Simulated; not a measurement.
C2H5Al2N, SMILES `N[C]1=[C]([AlH2])[AlH]1`. The species carries charge 0 and has multiplicity 1.

Z-matrix (Å, degrees):
```
N
C 1 1.335
H 1 1.010 2 121.2
H 1 1.003 2 121.0 3 179.6
C 2 1.402 1 129.3 3 0.2
Al 2 1.870 1 163.4 3 179.9
Al 5 1.910 2 135.0 1 -0.5
H 6 1.572 2 153.6 1 0.4
H 7 1.589 5 120.3 2 179.4
H 7 1.600 5 121.8 2 -0.7
```

**Question.** List the harmonic frequencies (cm⁻¹, unscaled) at PBE0-D4/def2-TZVP. (Estimate.)

**Answer.** The program gave: 62, 99, 165, 290, 296, 369, 448, 452, 474, 535, 598, 648, 650, 795, 856, 1111, 1303, 1507, 1639, 1861, 1909, 1977, 3558, 3720.

**Question.** Is this a minimum?

**Answer.** Yes, all 24 modes are real.

**Question.** Give the ideal-gas thermochemistry at 298.15 K and 1 bar (rigid rotor, harmonic oscillator; point group Cs, symmetry number 1).

**Answer.** Zero-point energy 151.5 kJ/mol; H(298) − E = 174.4 kJ/mol; entropy 360.2 J/(mol·K), of which translation 165.9, rotation 115.0, vibration 79.3; G(298) − E = 67.0 kJ/mol. Modes under 100 cm⁻¹ are hindered rotations or soft bends, so the harmonic entropy is rough.

**Question.** And at 400, 500, 600, 800 and 1000 K?

**Answer.** 
| T (K) | H − E (kJ/mol) | S (J/mol/K) | G − E (kJ/mol) |
| --- | --- | --- | --- |
| 400 | 187.6 | 398.1 | 28.3 |
| 500 | 202.2 | 430.7 | -13.1 |
| 600 | 218.1 | 459.6 | -57.7 |
| 800 | 252.8 | 509.4 | -154.7 |
| 1000 | 290.3 | 551.2 | -260.9 |

**Question.** Rotational constants (cm⁻¹)?

**Answer.** 0.1444, 0.076, 0.04979.

Wall-clock times of runs on this molecule (10 atoms): PBE0-D4/def2-TZVP relaxation, 68 s; PBE0-D4/def2-TZVP vibrational analysis, 4.2 min. They ran on 2 threads of Arm Neoverse V1. The hosts were shared, and the program was a development build.
